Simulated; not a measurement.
```yaml
crystal:
  periodic: [false, false, false]
  atoms:
    - {symbol: Rb, position_ang: [0.247258, -4.713469, -4.533579]}
    - {symbol: Cl, position_ang: [-0.539222, -4.849605, -1.504293]}
    - {symbol: Rb, position_ang: [0.464012, -4.761610, 1.482016]}
    - {symbol: Cl, position_ang: [-0.305087, -4.645590, 4.463775]}
    - {symbol: Cl, position_ang: [0.198554, -1.583135, -4.572207]}
    - {symbol: Rb, position_ang: [-0.587247, -1.636009, -1.462208]}
    - {symbol: Cl, position_ang: [0.873468, -1.576876, 1.419627]}
    - {symbol: Rb, position_ang: [-0.068753, -1.571388, 4.497188]}
    - {symbol: Rb, position_ang: [0.085595, 1.569097, -4.494642]}
    - {symbol: Cl, position_ang: [-0.910886, 1.582245, -1.433129]}
    - {symbol: Rb, position_ang: [0.538615, 1.636620, 1.455547]}
    - {symbol: Cl, position_ang: [-0.188588, 1.581314, 4.579654]}
    - {symbol: Cl, position_ang: [0.344403, 4.641427, -4.457792]}
    - {symbol: Rb, position_ang: [-0.470456, 4.764877, -1.489257]}
    - {symbol: Cl, position_ang: [0.517424, 4.849636, 1.501431]}
    - {symbol: Rb, position_ang: [-0.199082, 4.712467, 4.547884]}
basis:
  gaussian: {orbitals: def2-TZVP, initial_orbitals: start.molden}
total_charge: -1
magnetization: {spin_polarized: true, initial_magnetization: 1}
hamiltonian: {xc: pbe0, dispersion: d4}
scf: {omitted_lower_state_checks: [starts]}
output: {orbitals: {seedname: orbitals}}
```

The file start.molden holds the orbitals of an earlier run on this structure, at another level or in another basis.

```sh
$ dft run in.yaml --threads 4 --pin off --events-out ev --progress --plain --max-ram 6963MiB
```

Task: Does this run fit into the memory that it is given?

Result: No. It has 560 basis functions, and the program plans for 14 GiB where 7 GiB are given.

Timing: the PBE0-D4/def2-TZVP single point behind this (16 atoms in its input) lasted 17 s of wall time on 4 threads of Intel Xeon at 2.6 GHz. The host was shared with other jobs. The program was a development build.
